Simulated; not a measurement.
Reactions of CH6BrNOSi, SMILES `CO[SiH](N)Br`.

Calculated with an electronic-structure code (gas phase, PBE0-D4/def2-TZVP geometries, no zero-point term in ΔE). CCSD(T)/CBS adds triple-zeta CCSD(T) − MP2 to the extrapolated MP2 energy (def2 sets, frozen cores). This one scheme is used for every species. Functionals use def2-TZVPP. B3LYP here is the variant with VWN-RPA as its local correlation; programs differ in this. Elements past krypton have def2 core potentials. For Br, Se, Sn outer-core shells are correlated without core-valence functions, which leaves a few kJ/mol of doubt a bond. Scalar relativity is left out up to krypton. Each species was taken in one conformer, which may not be the lowest. Close contacts that the SMILES don't draw, and that count in the energies: Br···B 2.28 Å in `BC(F)Br`.

```tsv
reaction	ωB97X-V (kcal/mol)	B2PLYP (kcal/mol)	B3LYP-D4 (kcal/mol)	CCSD(T)/CBS(def2) (kcal/mol)
`CO[SiH](N)Br` + H₂Se → `N[SiH]([SeH])Br` + CH₃OH	11.3	11.5	11.1	10.2
`CO[SiH](N)Br` → `CON` + `[SiH]Br`	138.6	136.3	134.5	139.7
`CO[SiH](N)Br` + HCl → `CO[SiH](N)Cl` + HBr	-1.5	-1.6	-1.5	-0.7
`CO[SiH](N)Br` + `[NH2][SnH3]` → `C[NH][SnH3]` + `N[SiH](O)Br`	-2.1	-2.3	-1.9	-3.2
`CO[SiH](N)Br` + H₂O → `CO[SiH](N)O` + HBr	-1.9	-2.8	-2.1	-0.8
`CO[SiH](N)Br` + H₂O → `CO[SiH](O)Br` + NH₃	-11.2	-11.8	-11.3	-10.7
`CO[SiH](N)Br` + H₂ → `CO[SiH2]N` + HBr	20.8	20.0	20.9	21.9
`CO[SiH](N)Br` → `N[SiH](O)CBr`	17.4	17.0	17.1	16.1
`CO[SiH](N)Br` + SiH₄ → `N[SiH]([SiH3])Br` + CH₃OH	26.9	28.0	26.8	27.0
`CO[SiH](N)Br` + `B[C@@H](F)[Si@@H](N)F` → `CO[Si@@H](N)[Si@H](N)F` + `BC(F)Br`	38.4	38.0	36.3	38.3
```

Largest T1 diagnostic: 0.013, for `[NH2][SnH3]`.

Wall times of runs on species here (2 to 16 atoms): PBE0-D4/def2-TZVPP single point (24 runs), 0.05 to 7.5 s each on 2 to 4 threads, plus one NVIDIA H100 GPU for one of the runs; PBE0-D4/def2-TZVP vibrational analysis (20 runs), 0.15 s to 3.7 min each on 2 to 4 threads, plus one NVIDIA H100 GPU for one of the runs. They ran on various AMD EPYC, Arm Neoverse and Intel Xeon processors (where recorded). Some hosts and some GPUs were shared, and the program was a development build.
